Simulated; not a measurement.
A geometry relaxed with B3LYP-D3(BJ)/def2-TZVPD, charge -1, multiplicity 3:

```xyz
8

C     -1.2114    -0.0789     0.1593
B      0.2077    -0.5561    -0.3577
C      1.5537    -0.0181     0.0524
O      2.7308    -0.3173    -0.2889
H     -1.8535     0.2964    -0.6475
H     -1.7789    -0.8824     0.6456
H     -1.1107     0.7379     0.8980
H      1.4623     0.8184     0.8183
```

### Question
Write the SMILES and the bond lengths and angles.

### Answer
`C[B-]C=O`
Bonded distances (Å): C1–B2 1.584, C1–H5 1.097, C1–H6 1.097, C1–H7 1.106, B2–C3 1.506, C3–O4 1.262, C3–H8 1.138. Angles (°): B2–C1–H5 112.8, B2–C1–H6 112.8, B2–C1–H7 111.0, H5–C1–H6 105.9, H5–C1–H7 107.0, H6–C1–H7 107.0, C1–B2–C3 127.2, B2–C3–O4 132.5, B2–C3–H8 112.0, O4–C3–H8 115.6.
